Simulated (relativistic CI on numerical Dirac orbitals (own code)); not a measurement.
Electric-dipole lines of Ts48+

Computed by Dirac-Coulomb-Breit CI, separate exchange-only KLI orbitals for each configuration, model QED, unscaled Slater integrals (own radial code, finite nucleus).

Configuration list (outside the closed core [Kr] 4d10 4f14): 5s²5p⁶5d, 5s²5p⁶5f, 5s²5p⁵5d², 5s²5p⁶5g, 5s²5p⁶6s, 5s²5p⁵5d5f, 5s5p⁶5d², 5s²5p⁵5d5g, 5s²5p⁶6p, 5s5p⁶5d5f, 5s²5p⁵5d6s, 5s²5p⁶6d, 5s5p⁶5d5g, 5s²5p⁶6f, 5s²5p⁵5d6p, 5s²5p⁶7s, 5s²5p⁶6g, 5s²5p⁶7p, 5s5p⁶5f6s, 5s²5p⁵5d6d, 5p⁶5d³, 5p⁵5d⁴, 5p⁵5d³5f, 5p⁶5d5f², 5p⁶5f³, 5p⁵5d²5f², 5p⁶5f²5g, 5p⁶5f²6s, 5p⁵5d5f³, 5s5p⁶5f², 5s5p⁵5f³. Double excitations out of closed p, d and f shells are left out; levels of such configurations are missing from the list, as are those of other unlisted configurations, and high levels can miss mixing partners. These lack a partner that the ground configuration has and come out too high: 5s²5p⁵5d5g, 5s²5p⁵5d6s, 5s²5p⁵5d6p, 5s²5p⁵5d6d, 5s²5p⁶6p.

| λ vac (Å) | Lower | Upper | A (s⁻¹) | log gf | S velocity/length |
| --- | --- | --- | --- | --- | --- |
| 21.001 | 5s²5p⁶5d ²D5/2 [2] | 5s²5p⁵5d6s ²D°5/2 [138] | 7.05e+12 | 0.45 | 0.88 |
| 21.111 | 5s²5p⁶5d ²D3/2 [1] | 5s²5p⁵5d6s ²D°3/2 [121] | 9.62e+12 | 0.41 | 0.88 |
| 21.130 | 5s²5p⁶5d ²D3/2 [1] | 5s²5p⁵5d6s ²F°5/2 [120] | 7.33e+12 | 0.47 | 0.89 |
| 21.250 | 5s²5p⁶5d ²D5/2 [2] | 5s²5p⁵5d6s ²F°7/2 [133] | 6.21e+12 | 0.53 | 0.90 |
| 22.313 | 5s²5p⁶5d ²D3/2 [1] | 5s²5p⁵5d² ²D°3/2 [102] | 2.04e+13 | 0.78 | 0.85 |
| 22.395 | 5s²5p⁶5d ²D5/2 [2] | 5s²5p⁵5d² ²P°3/2 [129] | 1.40e+13 | 0.62 | 0.91 |
| 22.433 | 5s²5p⁶5d ²D5/2 [2] | 5s²5p⁵5d² ²F°7/2 [128] | 1.35e+13 | 0.91 | 0.85 |
| 22.435 | 5s²5p⁶5d ²D3/2 [1] | 5s²5p⁵5d² ²P°1/2 [99] | 1.01e+13 | 0.18 | 0.92 |
| 22.520 | 5s²5p⁶5d ²D5/2 [2] | 5s²5p⁵5d² ²D°5/2 [127] | 1.38e+13 | 0.80 | 0.84 |
| 23.109 | 5s²5p⁶5d ²D3/2 [1] | 5s²5p⁵5d² ⁴G°5/2 [83] | 3.73e+12 | 0.25 | 0.85 |
| 25.240 | 5s²5p⁵5d² ⁴F°5/2 [5] | 5s5p⁶5d² ⁴F5/2 [152] | 3.92e+12 | 0.35 | 0.89 |
| 25.242 | 5s²5p⁵5d² ⁴D°3/2 [3] | 5s5p⁶5d² ⁴F3/2 [151] | 5.80e+12 | 0.35 | 0.88 |
| 25.244 | 5s²5p⁵5d² ²H°11/2 [13] | 5s5p⁶5d² ²G9/2 [192] | 7.67e+12 | 0.86 | 1.03 |
| 25.295 | 5s²5p⁵5d² ²G°7/2 [6] | 5s5p⁶5d² ⁴F5/2 [152] | 9.14e+12 | 0.72 | 0.98 |
| 25.335 | 5s²5p⁵5d² ⁴F°7/2 [10] | 5s5p⁶5d² ⁴F5/2 [180] | 5.72e+12 | 0.52 | 0.98 |
| 25.354 | 5s²5p⁵5d² ⁴G°9/2 [9] | 5s5p⁶5d² ⁴F7/2 [176] | 7.67e+12 | 0.77 | 1.01 |
| 25.360 | 5s²5p⁵5d² ⁴G°11/2 [23] | 5s5p⁶5d² ⁴F9/2 [222] | 7.20e+12 | 0.84 | 1.04 |
| 26.709 | 5s²5p⁵5d² ²G°7/2 [6] | 5s²5p⁵5d6p ²D5/2 [146] | 3.80e+12 | 0.39 | 0.89 |
| 41.343 | 5s²5p⁶5d ²D3/2 [1] | 5s²5p⁶5f ²F°5/2 [28] | 5.13e+12 | 0.90 | 0.88 |
| 41.480 | 5s²5p⁵5d² ⁴F°5/2 [5] | 5s²5p⁵5d5f ⁴G7/2 [48] | 2.50e+12 | 0.71 | 0.91 |
| 41.558 | 5s²5p⁵5d² ⁴D°3/2 [3] | 5s²5p⁵5d5f ⁴F5/2 [45] | 2.40e+12 | 0.57 | 0.88 |
| 41.709 | 5s²5p⁵5d² ²G°7/2 [6] | 5s²5p⁵5d5f ²H9/2 [47] | 3.59e+12 | 0.97 | 0.94 |
| 41.999 | 5s²5p⁵5d² ⁴D°1/2 [4] | 5s²5p⁵5d5f ⁴F3/2 [44] | 2.78e+12 | 0.47 | 0.85 |
| 42.075 | 5s²5p⁵5d² ²G°9/2 [19] | 5s²5p⁵5d5f ²H11/2 [90] | 2.63e+12 | 0.92 | 0.88 |
| 42.186 | 5s²5p⁵5d² ²H°11/2 [13] | 5s²5p⁵5d5f ²I13/2 [79] | 3.31e+12 | 1.09 | 0.91 |
| 42.254 | 5s²5p⁵5d² ²P°3/2 [7] | 5s²5p⁵5d5f ²D5/2 [50] | 2.16e+12 | 0.54 | 0.95 |
| 42.286 | 5s²5p⁵5d² ⁴G°9/2 [9] | 5s²5p⁵5d5f ²H11/2 [71] | 2.14e+12 | 0.84 | 0.93 |
| 42.313 | 5s²5p⁵5d² ⁴P°5/2 [12] | 5s²5p⁵5d5f ²G7/2 [75] | 1.62e+12 | 0.54 | 0.89 |
| 42.414 | 5s²5p⁵5d² ²G°7/2 [14] | 5s²5p⁵5d5f ²H9/2 [77] | 2.11e+12 | 0.76 | 0.92 |
| 42.427 | 5s²5p⁵5d² ⁴F°7/2 [10] | 5s²5p⁵5d5f ⁴G9/2 [70] | 1.13e+12 | 0.48 | 0.90 |
| 46.398 | 5s²5p⁶5f ²F°5/2 [28] | 5s²5p⁵5d5f ²G7/2 [111] | 5.95e+12 | 1.19 | 0.85 |
| 46.447 | 5s²5p⁶5d ²D5/2 [2] | 5s²5p⁵5d² ²D°5/2 [33] | 4.10e+12 | 0.90 | 0.75 |
| 46.576 | 5s²5p⁶5d ²D3/2 [1] | 5s²5p⁵5d² ²P°1/2 [22] | 3.26e+12 | 0.33 | 0.83 |
| 46.869 | 5s²5p⁶5d ²D5/2 [2] | 5s²5p⁶5f ²F°7/2 [32] | 3.31e+12 | 0.94 | 0.86 |
| 46.987 | 5s²5p⁶5d ²D5/2 [2] | 5s²5p⁵5d² ²P°3/2 [31] | 2.93e+12 | 0.59 | 0.86 |
| 47.116 | 5s²5p⁵5d² ⁴F°9/2 [26] | 5s²5p⁵5d5f ²H11/2 [105] | 2.94e+12 | 1.07 | 0.87 |
| 47.275 | 5s²5p⁵5d² ⁴G°11/2 [23] | 5s²5p⁵5d5f ⁴H13/2 [98] | 3.06e+12 | 1.16 | 0.92 |
| 47.458 | 5s²5p⁶5d ²D3/2 [1] | 5s²5p⁵5d² ²D°3/2 [21] | 2.93e+12 | 0.60 | 0.74 |
| 48.270 | 5s²5p⁵5d² ²F°7/2 [29] | 5s²5p⁵5d5f ²G9/2 [106] | 1.84e+12 | 0.81 | 0.89 |
| 48.389 | 5s²5p⁶5f ²F°7/2 [32] | 5s²5p⁵5d5f ²G9/2 [114] | 5.22e+12 | 1.26 | 0.85 |
| 48.479 | 5s²5p⁶5d ²D3/2 [1] | 5s²5p⁵5d² ²F°5/2 [20] | 1.19e+12 | 0.40 | 0.64 |
| 49.022 | 5s²5p⁵5d² ⁴D°5/2 [8] | 5s²5p⁵5d5f ²G7/2 [49] | 1.05e+12 | 0.48 | 0.90 |
| 49.163 | 5s²5p⁵5d² ⁴G°9/2 [9] | 5s²5p⁵5d5f ²H11/2 [52] | 1.10e+12 | 0.68 | 0.95 |
| 49.201 | 5s²5p⁵5d² ⁴F°7/2 [10] | 5s²5p⁵5d5f ⁴F9/2 [53] | 1.05e+12 | 0.58 | 0.96 |
| 49.677 | 5s²5p⁵5d² ²H°11/2 [13] | 5s²5p⁵5d5f ⁴I13/2 [54] | 7.36e+11 | 0.58 | 0.89 |

Terms are leading LS components. Brackets give the number of a level in order of energy, since labels repeat. The list gives strong lines, with weight on those to low levels, among the lowest 400 of 7639 levels, so that lines to higher ones, which can be the strongest, are missing. Levels whose partners in the same complex of configurations lie outside the list can be far off, and so can their lines. Rates are taken at the computed energies, electric ones in the length gauge. A velocity-to-length ratio far from 1 marks an uncertain rate.

At this charge energies of transitions that change n are usually good to better than 1 %, and those within a shell (Δn = 0) to a few per cent.

LS names give the leading component of a level, which can be under half, so a name can repeat, a term be missing and a line seem to break the LS rules.

Cost: the calculation behind this took 10 s on one thread of Intel Xeon 6975P-C (Granite Rapids). The host was shared, so the time is rough.
